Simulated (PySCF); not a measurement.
**Removal energies of No from EOM-IP-GCCSD**

Reference: closed-shell No, [Rn] 5f14 7s2; one electron is removed. Calculated with PySCF 2.14, two-component X2C-1e with screened spin-orbit coupling, dyall-v2z with one added diffuse shell each of s, p, d, f, g type (27s24p18d13f3g, 307 functions); frozen [Xe] 4f14 5d10; the 244 highest virtual spinors dropped; of the others 110 kept and the rest restored at second order. No Breit or QED terms. Binding energies in eV.

```csv
level,Koopmans,second order,EOM-CCSD
6p3/2,28.495,27.725,28.362
5f5/2,15.558,8.697,12.617
5f7/2,12.774,6.750,10.210
7s1/2,5.693,6.793,6.651
```

For comparison, the ionisation energy of No is 6.626 eV (measured; NIST Atomic Spectra Database, ionization energies).

Only part of the computed levels is shown.

Where second order misses EOM-CCSD by more than 1 eV, it overshoots the relaxation and correlation of that hole or particle, which higher orders damp.

Run time: the PySCF run behind this lasted 31 s of wall time on 8 threads of Intel Xeon Platinum 8488C. The host was shared with other jobs, which can slow a run. Work shared with other runs, such as the integrals, isn't counted.
